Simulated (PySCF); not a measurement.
Ligands exchanged one at a time, C SiH3-C2H5. Gas-phase values, no solvent. One relaxed conformer stands for each flexible species; it need not be the lowest. Strings in code marks are SMILES.

Computed with TPSSh-D3(BJ)/def2-TZVP // PBE0-D3(BJ)/def2-SVP (PySCF). All candidates: neutral, multiplicity 1. Delta-SCF ions had no search for a lower state. Excitations are Tamm–Dancoff values on a coarser integration grid. The basis has no diffuse functions, so Rydberg states are missing or too high.

```json
{
 "vertical ionisation energy (Delta-SCF)": "9.65 eV",
 "HOMO–LUMO gap": "8.25 eV",
 "S1 excitation (TDA)": "7.83 eV"
}
```

Say which member has these values.
(A) `CCC([SiH3])([SiH3])[SiH3]` (C–C–C–Si torsion 62°)
(B) `CCC(CC)(CC)CC`
(C) `CCC([SiH3])(CC)CC`
(D) `CCC([SiH3])([SiH3])CC` (C–C–C–Si torsion 56°, Si–C–C–C torsion 58°)

B, `CCC(CC)(CC)CC`. The others give `CCC([SiH3])([SiH3])[SiH3]` (C–C–C–Si torsion 62°): 9.75 eV, 7.48 eV, 7.08 eV; `CCC([SiH3])([SiH3])CC` (C–C–C–Si torsion 56°, Si–C–C–C torsion 58°): 9.24 eV, 7.37 eV, 6.97 eV; `CCC([SiH3])(CC)CC`: 9.30 eV, 7.91 eV, 7.56 eV
